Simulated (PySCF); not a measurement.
A series of related molecules.

All values: PBE0/pcSseg-1 (PySCF) at GFN2-xTB geometries, gas phase, one conformer each.

(1) Rank by HOMO energy, highest first.
A. `[SiH2](n1c(cnc1)F)NC`
B. `CN[SiH2]n1c(cnc1C)F`
C. `CN[SiH2]n1cnnc1F`
D. `c1(cncn1[Si@H](NC)N)F`

(2) Rank by dipole moment, highest first.
A. `[CH3:1][NH:2][SiH2:3][n:4]1[cH:5][n:6][cH:7][c:8]1[F:9]` with C1–N2–Si3–N4 -178°, N2–Si3–N4–C5 64°
B. `[CH3:1][NH:2][SiH2:3][n:4]1[cH:5][n:6][cH:7][c:8]1[CH2:9][F:10]` with C1–N2–Si3–N4 -63°, N2–Si3–N4–C5 -20°, C7–C8–C9–F10 -126°
C. `[F:1][c:2]1[cH:3][n:4][cH:5][n:6]1[SiH2:7][NH:8][SiH3:9]` with C5–N6–Si7–N8 99°, N6–Si7–N8–Si9 17°
D. `[CH3:1][NH:2][SiH2:3][n:4]1[cH:5][n:6][n:7][c:8]1[F:9]` with C1–N2–Si3–N4 -172°, N2–Si3–N4–C5 21°
E. `[CH3:1][NH:2][SiH2:3][SiH2:4][n:5]1[cH:6][n:7][cH:8][c:9]1[F:10]` with C1–N2–Si3–Si4 58°, N2–Si3–Si4–N5 175°, Si3–Si4–N5–C6 -114°
F. `[CH3:1][NH:2][Si@H:3]([NH2:4])[n:5]1[cH:6][n:7][cH:8][c:9]1[F:10]` with C1–N2–Si3–N4 176°, N2–Si3–N4–H -169° and 57°, N2–Si3–N5–C6 98°

(3) Rank by the lowest Hirshfeld charge on any atom, highest value first.
A. `CN[SiH2]n1c(CF)cnc1`
B. `CN[Si@H](N)n1cncc1F`
C. `C[SiH2]N[SiH2]N1C=NC=C1F`

Results:

(1) B (-6.32 eV), D (-6.45 eV), A (-6.60 eV), C (-7.57 eV).

(2) D (7.08 D), E (4.99 D), F (4.56 D), A (4.17 D), C (3.90 D), B (3.73 D).

(3) A (-0.239 e), B (-0.309 e), C (-0.337 e).

All values together:

| SMILES | change | formula | μ (D) | HOMO (eV) | LUMO (eV) | lowest IAO charge (e) | highest IAO charge (e) | lowest Hirshfeld charge (e) | highest Hirshfeld charge (e) |
| --- | --- | --- | --- | --- | --- | --- | --- | --- | --- |
| CN[SiH2]n1cncc1F | parent | C4H8FN3Si | 4.17 | -6.60 | 0.11 | -0.686 (N) | +1.022 (Si) | -0.245 (N) | +0.421 (Si) |
| CN[SiH2]n1c(F)cnc1C | H on C replaced by CH3 | C5H10FN3Si | 4.19 | -6.32 | 0.12 | -0.685 (N) | +1.014 (Si) | -0.245 (N) | +0.415 (Si) |
| CN[SiH2][SiH2]n1cncc1F | SiH2 inserted into a Si-N bond | C4H10FN3Si2 | 4.99 | -6.58 | -0.96 | -0.676 (N) | +0.617 (Si) | -0.247 (N) | +0.298 (Si) |
| C[SiH2]N[SiH2]n1cncc1F | SiH2 inserted into a C-N bond | C4H10FN3Si2 | 4.32 | -6.64 | 0.08 | -0.954 (N) | +1.024 (Si) | -0.337 (N) | +0.426 (Si) |
| CN[SiH2]n1cnnc1F | ring CH replaced by N | C3H7FN4Si | 7.08 | -7.57 | -0.16 | -0.684 (N) | +1.030 (Si) | -0.240 (N) | +0.427 (Si) |
| CN[Si@H](N)n1cncc1F | H on Si replaced by NH2 | C4H9FN4Si | 4.56 | -6.45 | 0.51 | -0.845 (N) | +1.236 (Si) | -0.309 (N) | +0.452 (Si) |
| Fc1cncn1[SiH2]N[SiH3] | C replaced by Si | C3H8FN3Si2 | 3.90 | -6.70 | -0.08 | -0.951 (N) | +1.022 (Si) | -0.335 (N) | +0.427 (Si) |
| CN[SiH2]n1cncc1CF | CH2 inserted into a C-F bond | C5H10FN3Si | 3.73 | -6.71 | 0.17 | -0.680 (N) | +1.010 (Si) | -0.239 (N) | +0.413 (Si) |

Conformers: `[CH3:1][NH:2][SiH2:3][n:4]1[cH:5][n:6][cH:7][c:8]1[F:9]` with C1–N2–Si3–N4 -178°, N2–Si3–N4–C5 64°; `[CH3:1][NH:2][SiH2:3][n:4]1[c:5]([F:6])[cH:7][n:8][c:9]1[CH3:10]` with C1–N2–Si3–N4 175°, N2–Si3–N4–C5 123°; `[CH3:1][NH:2][SiH2:3][SiH2:4][n:5]1[cH:6][n:7][cH:8][c:9]1[F:10]` with C1–N2–Si3–Si4 58°, N2–Si3–Si4–N5 175°, Si3–Si4–N5–C6 -114°; `[CH3:1][SiH2:2][NH:3][SiH2:4][n:5]1[cH:6][n:7][cH:8][c:9]1[F:10]` with C1–Si2–N3–Si4 -175°, Si2–N3–Si4–N5 8°, N3–Si4–N5–C6 97°; `[CH3:1][NH:2][SiH2:3][n:4]1[cH:5][n:6][n:7][c:8]1[F:9]` with C1–N2–Si3–N4 -172°, N2–Si3–N4–C5 21°; `[CH3:1][NH:2][Si@H:3]([NH2:4])[n:5]1[cH:6][n:7][cH:8][c:9]1[F:10]` with C1–N2–Si3–N4 176°, N2–Si3–N4–H -169° and 57°, N2–Si3–N5–C6 98°; `[F:1][c:2]1[cH:3][n:4][cH:5][n:6]1[SiH2:7][NH:8][SiH3:9]` with C5–N6–Si7–N8 99°, N6–Si7–N8–Si9 17°; `[CH3:1][NH:2][SiH2:3][n:4]1[cH:5][n:6][cH:7][c:8]1[CH2:9][F:10]` with C1–N2–Si3–N4 -63°, N2–Si3–N4–C5 -20°, C7–C8–C9–F10 -126°.

Q: Give the shifts from the parent, `CN[SiH2]n1cncc1F`.

A: 
| SMILES | change in μ (D) | change in HOMO (eV) | change in LUMO (eV) |
| --- | --- | --- | --- |
| CN[SiH2]n1c(F)cnc1C | +0.02 | +0.28 | +0.01 |
| CN[SiH2][SiH2]n1cncc1F | +0.82 | +0.02 | -1.07 |
| C[SiH2]N[SiH2]n1cncc1F | +0.15 | -0.04 | -0.03 |
| CN[SiH2]n1cnnc1F | +2.91 | -0.97 | -0.27 |
| CN[Si@H](N)n1cncc1F | +0.39 | +0.15 | +0.40 |
| Fc1cncn1[SiH2]N[SiH3] | -0.27 | -0.10 | -0.19 |
| CN[SiH2]n1cncc1CF | -0.44 | -0.11 | +0.06 |

Cost: 8 timed runs behind this (PBE0/pcSseg-1 NMR shielding; inputs of 16 to 20 atoms) needed 26 to 58 s of wall time each (median 46 s), on one thread of AMD EPYC 7R43 or Arm Neoverse V1. The hosts were shared, so the times are rough.
